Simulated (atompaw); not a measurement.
## Pseudopotential generation for Si: PAW (atompaw), LDA (PW92), scalar-relativistic.

silicon (Si), PAW, made with atompaw 4.2.0.5 (LDA (PW92), scalar-relativistic). Core [Ne], reference 3s2 3p2. Waves: 3s (bound): rc 1.98 bohr; 3s channel at 0.25 Ry: rc 1.98 bohr; 3p (bound): rc 1.98 bohr; 3p channel at 0.3 Ry: rc 1.98 bohr; 3d channel at 0.35 Ry: rc 1.98 bohr; 3d channel at 2.15 Ry: rc 1.94 bohr. Local part: bessel scheme, radius 1.84 bohr. Core correction: smooth core density matched at 1.38 bohr. Augmentation charge: sinc compensation charge, radius 1.62 bohr; PAW radius 1.98 bohr; waves and projectors: custom rrkj gramschmidtortho.

Calculated quality:

- Cutoffs needed: 8 Ry and 15 Ry (the cutoffs (Ry, on a coarse ladder) from which the occupation-weighted sum of valence levels, in a spherical-Bessel basis at the reference potential, stays within 10 and 1 mRy of its value at 400 Ry)
- Ghost test: no extra level below or beside the all-electron valence levels (s, p, d, f tested) (spherical-Bessel basis up to 400 Ry, 20 bohr box)
- Lowest eigenvalue of the overlap operator: 0.45 (s channel)
- Overlap eigenvalues printed by atompaw (projector basis): 0.225, 0.348, 1.14, 2.56, 5.48, 7.39
- Share of each valence orbital outside the PAW sphere: 3s 53 %, 3p 72 %

Generation and tests took about 1.7 s on one core of a shared server CPU.
